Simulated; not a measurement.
Results of a calculation; reference values are marked as such.
Correlation energies from several functionals, in hartree. Species: He+ 1s1; In2+ [Kr] 4d10 5s1. Level of theory: non-relativistic Kohn-Sham, exchange-only B88, spin-polarised, spherical densities, point nucleus (a radial shooting solver on a logarithmic mesh with Libxc functionals). Every spin shell is full or empty, so the densities are truly spherical. Functionals are evaluated on that one density, not self-consistently.

| functional | He+ | In2+ |
|---|---|---|
| PW92 | -0.029382 | -4.5648 |
| VWN5 | -0.029324 | -4.5851 |
| PZ | -0.029505 | -4.5623 |
| PBEsol | -0.0083438 | -2.8715 |
| P86 | 0.0024152 | -2.8724 |
| AM05 | -0.025662 | -4.2536 |
| r2SCAN | 0 | -2.5436 |
| Tao-Mo | 0 | -2.4528 |

Run times: of two timed runs behind this, the shorter took 0.08 s of wall time and the longer 0.3 s, on one thread (processor not recorded).
